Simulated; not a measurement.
Values are calculated unless marked as measured or tabulated.
Q: Excited configurations of Th+: one electron is placed in a higher orbital outside [Rn] 5f1 6d1. The ground configuration is [Rn] 6d1 7s2. Code: a radial shooting solver on a logarithmic mesh with Libxc functionals. Model: Dirac Kohn-Sham, PBEsol, spin-unpolarised, spherical densities, finite nucleus; open shells fill j = l - 1/2 first; Fermi nuclear charge, rms radius 5.7848 fm. Excitation = E - E(ground); binding = E(ion) - E, where the ion is the core of charge +2; n* = 2/sqrt(2 binding) in atomic units, and the quantum defect is n - n*.

outer orbital  excitation (eV)  binding (eV)     n*  quantum defect  eigenvalue (eV)  <r> (bohr)
6f5/2                    8.334         3.485  3.952           2.048           -2.473       8.791
7p1/2                    3.419         8.399  2.545           4.455           -6.332       4.728
7d3/2                    7.245         4.574  3.449           3.551           -3.443       7.865
7f5/2                    9.471         2.348  4.815           2.185           -1.767       15.06

Estimate the row for 7s1/2.

A: excitation (eV) 0.340; binding (eV) 11.478; n* 2.177; quantum defect 4.823; eigenvalue (eV) -8.892; <r> (bohr) 3.906. The Delta-SCF ionisation energy is 11.819 eV (NIST Atomic Spectra Database: 12.1 eV, measured). Self-interaction in the functional shifts the binding energies and quantum defects, so they are the method's values and not measured ones. Spin polarisation and multiplet splitting are left out, so open shells lie too high by an amount that depends on their filling.

Beside tabulated values, note that spin-unpolarised runs miss the spin-polarisation part of the exchange energy of open shells.

Time and hardware: 7 timed runs behind this took 0.26 to 0.34 s of wall time each (median 0.3 s), on one thread (processor not recorded).
